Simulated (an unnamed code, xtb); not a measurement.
PBE against PBE0 for H8NSi3 (SMILES [SiH2]N([SiH3])[SiH3]), multiplicity 2. Each level is taken at its own relaxed geometries (xtb for GFN2-xTB; the unnamed code for the rest; where no basis is named, def2-TZVP; DFT functionals carry a dispersion term only where D3 is named).

The structure compared is the lowest at PBE0 among those that both levels reach and that pass the checks made (modes over 15 cm⁻¹, clear bonding, no singlet with degenerate open orbitals and, where defined, T1 under 0.022 for singlets or 0.03 for open shells and <S²> within 0.1 of the pure value). Its geometry at PBE0:

```xyz
12

Si    -1.4403     1.0829    -0.6946
N     -0.0972     0.1391    -0.1268
Si    -0.1461    -1.5964    -0.2669
Si     1.3214     0.9197     0.5118
H     -2.5864     0.1463    -0.8960
H     -1.7993     2.1362     0.3005
H     -0.5560    -1.9988    -1.6375
H     -1.0992    -2.1919     0.7054
H      1.2220    -2.1085     0.0133
H      1.6007     0.4544     1.8959
H      1.0644     2.3833     0.5201
H      2.5159     0.6339    -0.3253
```
Charge 0, spin multiplicity 2.

| quantity | GFN2-xTB | PBE | PBE0 | PBE − PBE0 |
|---|---|---|---|---|
| lost Si–N, N–Si, Si–H, Si–H …; formed Si–Si, N–H, N–H, N–H … (bonds: 3 H–N, 5 H–Si, 1 N–Si, 2 Si–Si) (C1) above [SiH2]N([SiH3])[SiH3] (C1) (kcal/mol) | - | 35.2 | 40.7 | -5.6 |
| mean N–Si bond (Å) | 1.744 | 1.755 | 1.740 | +0.015 |
| mean Si–H bond (Å) | 1.463 | 1.498 | 1.488 | +0.010 |
| highest mode (cm⁻¹) | 2285 | 2174 | 2232 | -58 |
| harmonic zero-point energy (kcal/mol) | 43.07 | 43.94 | 45.46 | -1.52 |

A dash: that level gave no like point that passes the checks.

Energy differences are electronic, without zero-point terms. The ab initio and DFT runs are unrestricted. Only some starts were tried; other isomers or loose complexes may lie lower. Modes are matched by rank, not by symmetry. 

PBE0 is itself an approximate functional, so these are differences between two approximations. Differences are taken before rounding.
Like structures have the same bonds, angles within 12° and torsions within 30°; open shells and d-metal species must also agree within 0.045 Å and 12 % in the top mode, and such a diatomic may not be both longer by over 0.015 Å and stiffer by over 3 % at one level, to screen out the grossest mismatches of electronic state.
GFN2-xTB: This xTB method has no spin polarisation; the multiplicity only sets the occupations.
Bonds are judged by distance (1.2 times the sum of covalent radii, 1.32 for bridging hydrogen, 1.5 where pieces are held stiffly; atoms across a flat four-ring of two O, N, S or halogen bridges, and doubly bridged s-block atoms, are not joined).
